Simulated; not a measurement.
[3.6]paracyclophane (C₂₁H₂₆), 47 atoms. Hardware: 2 threads of AMD EPYC 7R13 on a shared host and a share (18 GiB) of an NVIDIA H100 80GB HBM3.

Correlated methods freeze 21 core orbitals. Single mean-field runs in def2-SVP, def2-TZVP are fitted with def2-universal-jkfit.

Task: How many basis functions does each of these runs have, and roughly what does it cost? ωB97M-V/def2-TZVP, charge -1 doublet at the geometry of the charge 0 singlet, energy, from earlier orbitals; HF/6-31G, charge 0 singlet, energy; LC-ωPBE (ω = 0.15 bohr⁻¹)/def2-SVP, charge 1 doublet at the geometry of the charge 0 singlet, energy, from earlier orbitals; PBE-D4/def2-SVP, charge -1 doublet, relaxation, 5 steps; RPA@PBE/def2-SVP, charge 0 singlet, energy, from earlier orbitals; PBE-D4/def2-SVP, charge 1 doublet, relaxation, 8 steps; ωB97M-V/def2-TZVP, charge 0 singlet, energy and forces, from earlier orbitals; PBE-D4/def2-TZVP, charge -1 doublet at the geometry of the charge 0 singlet, energy, from earlier orbitals; LC-ωPBE (ω = 0.10 bohr⁻¹)/def2-SVP, charge 0 singlet, energy, from earlier orbitals; LC-ωPBE (ω = 0.30 bohr⁻¹)/def2-SVP, charge 1 doublet at the geometry of the charge 0 singlet, energy, from earlier orbitals; PBE0-D4/def2-SVP, charge 0 singlet, energy, from earlier orbitals; PBE0-D4/def2-TZVP, charge 0 triplet at the geometry of the charge 0 singlet, energy.

Result: Other jobs shared the machine, so times can vary by a factor of up to 3.

| run | functions | fitting or Cholesky vectors | wall time | peak host memory (GiB) |
| --- | --- | --- | --- | --- |
| HF/6-31G, charge 0 singlet, energy | 241 | 3499 | 4 s | 0.94 |
| PBE0-D4/def2-SVP, charge 0 singlet, energy, from earlier orbitals | 424 | 2043 | 7 s | 0.87 |
| LC-ωPBE (ω = 0.15 bohr⁻¹)/def2-SVP, charge 1 doublet at the geometry of the charge 0 singlet, energy, from earlier orbitals | 424 | 2043 | 9 s | 0.97 |
| LC-ωPBE (ω = 0.10 bohr⁻¹)/def2-SVP, charge 0 singlet, energy, from earlier orbitals | 424 | 2043 | 10 s | 0.92 |
| LC-ωPBE (ω = 0.30 bohr⁻¹)/def2-SVP, charge 1 doublet at the geometry of the charge 0 singlet, energy, from earlier orbitals | 424 | 2043 | 12 s | 1 |
| RPA@PBE/def2-SVP, charge 0 singlet, energy, from earlier orbitals | 424 | 4428 | 13 s | 2.5 |
| PBE-D4/def2-TZVP, charge -1 doublet at the geometry of the charge 0 singlet, energy, from earlier orbitals | 807 | 2043 | 15 s | 1.4 |
| PBE0-D4/def2-TZVP, charge 0 triplet at the geometry of the charge 0 singlet, energy | 807 | 2043 | 19 s | 1.4 |
| ωB97M-V/def2-TZVP, charge 0 singlet, energy and forces, from earlier orbitals | 807 | 2043 | 20 s | 1.5 |
| PBE-D4/def2-SVP, charge -1 doublet, relaxation, 5 steps | 424 | 2043 | 30 s | 0.93 |
| PBE-D4/def2-SVP, charge 1 doublet, relaxation, 8 steps | 424 | 2043 | 41 s | 0.94 |
| ωB97M-V/def2-TZVP, charge -1 doublet at the geometry of the charge 0 singlet, energy, from earlier orbitals | 807 | 2043 | 52 s | 2.1 |
